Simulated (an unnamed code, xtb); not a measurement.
## Isomers of CHBCl2F2 in order of energy

7 gas-phase structures of CHBCl2F2, found in a search over its isomers (lower ones may exist). Each was relaxed with GFN2-xTB; where two conformers were screened, the lower at r2SCAN-D4/def2-SVP is listed:

A. `FB(F)C(Cl)Cl`, a singlet
B. `F[BH-](F)[C+](Cl)Cl`, a singlet
C. `FB(Cl)[C@H](F)Cl`, a singlet
D. `FC(F)(Cl)BCl`, a singlet
E. `FC(F)B(Cl)Cl`, a singlet
F. a singlet given by its coordinates
G. `FBC(F)(Cl)Cl`, a singlet

F (Å):

```xyz
7

C     2.0003    1.6024   -0.1782
B     0.6123    0.9324   -0.5484
Cl    3.1019    1.0011    1.0414
Cl    2.3952    0.8621   -1.8235
F     0.3803   -0.2864   -0.1113
F     2.1588    2.9313   -0.2964
H    -0.2218    1.5222   -1.1131
```

Close contacts (Å): C1–B2 1.59, C1–Cl3 1.75, C1–Cl4 1.85, C1–F6 1.34, B2–Cl4 2.19, B2–F5 1.32, B2–H7 1.17.

**Question.** Make a reasoned guess at their ranking by r2SCAN-D4/def2-SVP single-point energy.

**Answer.** Calculated order at r2SCAN-D4/def2-SVP: A (0.0), C (15.4), E (28.6), G (53.0), B (54.1), F (55.7), D (59.0) kcal/mol.

Energies above the lowest of each column, in kcal/mol; the last columns are at PBE0-D3(BJ)/pcseg-1 geometries and were run for some of them only (a dash: not run or not comparable):

```csv
structure,GFN2-xTB,HF/STO-3G,r2SCAN-D4/def2-SVP,PBE0-D3(BJ)/pcseg-1,CCSD(T)/def2-SVP + ΔMP2/def2-TZVPP
A,0.0,0.0,0.0,0.0,0.0
C,12.3,15.0,15.4,16.2,17.9
E,20.9,34.5,28.6,–,–
G,33.1,47.3,53.0,–,–
B,35.9,113.2,54.1,–,–
F,31.2,56.4,55.7,–,–
D,38.0,58.9,59.0,–,–
```

Every level run on A puts it lowest or level with the lowest. Some further structures that were screened fall inside this span and aren't listed. Flexible structures stand in one conformer each, not always the lowest. Frequencies (PBE0-D3(BJ)/pcseg-1) were run for A, C alone. ΔMP2 is the change of the MP2 energy from the smaller to the larger basis.

Over these structures GFN2-xTB departs from r2SCAN-D4/def2-SVP by 8.5 kcal/mol on average once a common shift is removed. The r2SCAN-D4/def2-SVP energy: about 1.5 s on a shared host (unnamed code).

Hardware used for the timed runs behind this: one thread of Intel Xeon 6975P-C (Granite Rapids). The machines were shared, and the unnamed code was a development build.
